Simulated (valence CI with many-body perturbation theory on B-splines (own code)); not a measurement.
**Og⁴⁷⁺: E2, M1 decay**

Level of theory: relativistic CI+MBPT: three valence electrons over a frozen Dirac-Fock core [Xe] 4f14, a basis of 9 s, 9 p, 10 d, 8 f, 5 g, 3 h, 1 i functions for each j, with the one-electron correlation potential Σ1 (screened to all orders), the two-electron term Σ2, the three-electron term Σ3, Breit, model QED; selected single and double excitations, second order for the rest (own B-spline code, finite nucleus).

The last digits are not significant, and no measured levels were compared; by estimate large intervals hold to a few tenths of a per cent, small ones and those within an open d or f shell to about a per cent. The list stops below the first excitations out of the core. Only levels of the ground parity were solved; by the run's estimate the other parity begins above the list, which can be wrong where configurations are misplaced. The start configuration was taken from a lighter ion of the sequence.

Lines 1 to 36 of 36 in falling wavelength, among levels below 1204500 cm⁻¹, chosen from the decays that carry over 1 % of a level's rate. Wavelengths and rates use the calculated energies. Electric multipoles are in the length gauge, E1 and E2 with the static RPA response of the core. Weak lines are less certain than strong ones. Lines between different terms over intervals too small for the method are left out, as are lines whose strength nearly cancels. The highest levels of a list are the least certain. Branching is blank where the lifetime is uncertain.

Levels are named by their leading jj configuration (3d3/2^4 stands for four electrons in 3d with j = 3/2), which in mixed levels can hold well under half, so a name can repeat and another be missing. Letters in brackets count levels of one name in rising energy.

| λ vac (nm) | Upper | Lower | Type | A (s⁻¹) | Branch % |
| --- | --- | --- | --- | --- | --- |
| 325.9 | (5d3/2^2 5d5/2) J=9/2 | (5d3/2^2 5d5/2) J=5/2 [a] | E2 | 1.11e-04 |  |
| 313.3 | (5d3/2^2 5d5/2) J=7/2 | (5d3/2^2 5d5/2) J=5/2 [a] | M1 | 3.05e+02 | 4.5 |
| 26.35 | (5d3/2 5d5/2^2) J=3/2 [a] | (5d3/2^2 5d5/2) J=5/2 [b] | M1 | 9.56e+04 | 3.2 |
| 25.74 | (5d3/2 5d5/2^2) J=5/2 [a] | (5d3/2^2 5d5/2) J=5/2 [b] | M1 | 4.63e+05 | 26.0 |
| 23.91 | (5d3/2 5d5/2^2) J=7/2 [b] | (5d3/2^2 5d5/2) J=5/2 [b] | M1 | 1.47e+05 | 18.5 |
| 23.84 | (5d3/2 5d5/2^2) J=5/2 [b] | (5d3/2^2 5d5/2) J=5/2 [b] | M1 | 5.10e+05 | 50.2 |
| 23.78 | (5d3/2 5d5/2^2) J=7/2 [a] | (5d3/2^2 5d5/2) J=7/2 | M1 | 5.29e+05 | 19.1 |
| 23.40 | (5d3/2^2 5d5/2) J=5/2 [a] | (5d3/2^3) J=3/2 | M1 | 1.66e+06 | 100.0 |
| 22.88 | (5d3/2 5d5/2^2) J=9/2 | (5d3/2^2 5d5/2) J=7/2 | M1 | 5.93e+05 | 36.1 |
| 22.82 | (5d3/2 5d5/2^2) J=9/2 | (5d3/2^2 5d5/2) J=9/2 | M1 | 1.04e+06 | 63.4 |
| 22.63 | (5d3/2^2 5d5/2) J=3/2 | (5d3/2^3) J=3/2 | M1 | 1.28e+06 | 99.7 |
| 22.29 | (5d3/2 5d5/2^2) J=3/2 [a] | (5d3/2^2 5d5/2) J=1/2 | M1 | 3.16e+05 | 10.6 |
| 22.10 | (5d3/2 5d5/2^2) J=7/2 [a] | (5d3/2^2 5d5/2) J=5/2 [a] | M1 | 2.23e+06 | 80.4 |
| 21.91 | (5d3/2 5d5/2^2) J=5/2 [a] | (5d3/2^2 5d5/2) J=7/2 | M1 | 5.72e+04 | 3.2 |
| 21.87 | (5d3/2 5d5/2^2) J=1/2 | (5d3/2^2 5d5/2) J=1/2 | M1 | 1.89e+06 | 92.6 |
| 21.82 | (5d3/2^2 5d5/2) J=1/2 | (5d3/2^3) J=3/2 | M1 | 4.70e+05 | 96.6 |
| 21.82 | (5d3/2^2 5d5/2) J=1/2 | (5d3/2^3) J=3/2 | E2 | 1.64e+04 | 3.4 |
| 21.77 | (5d3/2^2 5d5/2) J=7/2 | (5d3/2^3) J=3/2 | E2 | 6.53e+03 | 95.5 |
| 21.51 | (5d3/2 5d5/2^2) J=3/2 [a] | (5d3/2^2 5d5/2) J=3/2 | M1 | 1.80e+06 | 60.5 |
| 21.49 | (5d3/2 5d5/2^2) J=11/2 | (5d3/2^2 5d5/2) J=9/2 | M1 | 6.15e+05 | 99.0 |
| 21.12 | (5d3/2 5d5/2^2) J=1/2 | (5d3/2^2 5d5/2) J=3/2 | M1 | 1.28e+05 | 6.2 |
| 21.10 | (5d3/2 5d5/2^2) J=5/2 [a] | (5d3/2^2 5d5/2) J=3/2 | M1 | 1.07e+06 | 60.0 |
| 20.98 | (5d3/2 5d5/2^2) J=3/2 [b] | (5d3/2^2 5d5/2) J=5/2 [b] | M1 | 9.27e+05 | 71.3 |
| 20.86 | (5d3/2 5d5/2^2) J=3/2 [a] | (5d3/2^2 5d5/2) J=5/2 [a] | M1 | 7.50e+05 | 25.2 |
| 20.57 | (5d3/2 5d5/2^2) J=7/2 [b] | (5d3/2^2 5d5/2) J=7/2 | M1 | 3.37e+05 | 42.5 |
| 20.51 | (5d3/2 5d5/2^2) J=7/2 [b] | (5d3/2^2 5d5/2) J=9/2 | M1 | 2.49e+05 | 31.5 |
| 20.51 | (5d3/2 5d5/2^2) J=5/2 [b] | (5d3/2^2 5d5/2) J=7/2 | M1 | 4.51e+05 | 44.5 |
| 20.48 | (5d3/2 5d5/2^2) J=5/2 [a] | (5d3/2^2 5d5/2) J=5/2 [a] | M1 | 1.77e+05 | 10.0 |
| 19.30 | (5d3/2 5d5/2^2) J=7/2 [b] | (5d3/2^2 5d5/2) J=5/2 [a] | M1 | 3.97e+04 | 5.0 |
| 19.25 | (5d3/2 5d5/2^2) J=5/2 [b] | (5d3/2^2 5d5/2) J=5/2 [a] | M1 | 3.73e+04 | 3.7 |
| 18.96 | (5d3/2^2 5d5/2) J=5/2 [b] | (5d3/2^3) J=3/2 | M1 | 1.02e+05 | 92.1 |
| 18.96 | (5d3/2^2 5d5/2) J=5/2 [b] | (5d3/2^3) J=3/2 | E2 | 6.89e+03 | 6.2 |
| 18.36 | (5d3/2 5d5/2^2) J=3/2 [b] | (5d3/2^2 5d5/2) J=7/2 | E2 | 1.60e+04 | 1.2 |
| 18.32 | (5d3/2 5d5/2^2) J=3/2 [b] | (5d3/2^2 5d5/2) J=1/2 | M1 | 1.82e+04 | 1.4 |
| 17.79 | (5d3/2 5d5/2^2) J=3/2 [b] | (5d3/2^2 5d5/2) J=3/2 | M1 | 1.11e+05 | 8.6 |
| 17.34 | (5d3/2 5d5/2^2) J=3/2 [b] | (5d3/2^2 5d5/2) J=5/2 [a] | M1 | 2.12e+05 | 16.3 |

The run behind this needed 74 s of wall time on one thread of AMD EPYC 7R43 (Zen 3). The host was shared with other jobs, which can slow a run.
